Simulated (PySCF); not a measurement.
In2(mu-F)2(Me)4 (C4H12F2In2), SMILES [CH3][In]([CH3])[F].[F][In]([CH3])[CH3] (of the two monomers; the molecule is their bridged dimer), neutral, multiplicity 1. Atoms are numbered in the order given.

```xyz
20

In     1.6927     0.0429    -0.0006
In    -1.6928    -0.0429     0.0006
F     -0.0340     1.3377    -0.0241
C      2.2781     0.0584     2.0582
H      2.1288    -0.9466     2.4786
H      1.6253     0.7660     2.5892
H      3.3262     0.3560     2.1981
C      2.3265     0.0547    -2.0449
H      1.8875    -0.8202    -2.5458
H      3.4192     0.0239    -2.1514
H      1.9406     0.9668    -2.5225
F      0.0339    -1.3379    -0.0073
C     -2.2769    -0.0327     2.0598
H     -3.3303    -0.3093     2.2030
H     -2.1081     0.9727     2.4719
H     -1.6369    -0.7482     2.5959
C     -2.3273    -0.0805    -2.0431
H     -1.9450    -1.0004    -2.5084
H     -1.8853     0.7858    -2.5559
H     -3.4200    -0.0471    -2.1497
```

Geometry optimised at PBE0-D3(BJ)/def2-SVP. The isomer is the one that the SMILES or the coordinates give; other isomers of the formula were not compared. The def2 effective core potentials stand for the cores of In; spin–orbit coupling is left out.

Level of theory: M06-2X/def2-SVP run with PySCF.

Atomic charges (e):

```
atom  Mulliken  Löwdin
----  --------  ------
In1        [?]    0.63
In2        [?]    0.63
F3         [?]   -0.31
C4         [?]   -0.29
H5         [?]    0.05
H6         [?]    0.05
H7         [?]    0.04
C8         [?]   -0.29
H9         [?]    0.05
H10        [?]    0.04
H11        [?]    0.05
F12        [?]   -0.31
C13        [?]   -0.29
H14        [?]    0.04
H15        [?]    0.05
H16        [?]    0.05
C17        [?]   -0.29
H18        [?]    0.05
H19        [?]    0.05
H20        [?]    0.04
```

**Question.** What belongs in the gaps? (The exact figures need the calculation; the answer reports its results.)

**Answer.** 
- In1, Mulliken: 0.86
- In2, Mulliken: 0.86
- F3, Mulliken: -0.51
- C4, Mulliken: -0.41
- H5, Mulliken: 0.08
- H6, Mulliken: 0.08
- H7, Mulliken: 0.07
- C8, Mulliken: -0.41
- H9, Mulliken: 0.08
- H10, Mulliken: 0.07
- H11, Mulliken: 0.08
- F12, Mulliken: -0.51
- C13, Mulliken: -0.41
- H14, Mulliken: 0.07
- H15, Mulliken: 0.08
- H16, Mulliken: 0.08
- C17, Mulliken: -0.41
- H18, Mulliken: 0.08
- H19, Mulliken: 0.08
- H20, Mulliken: 0.07
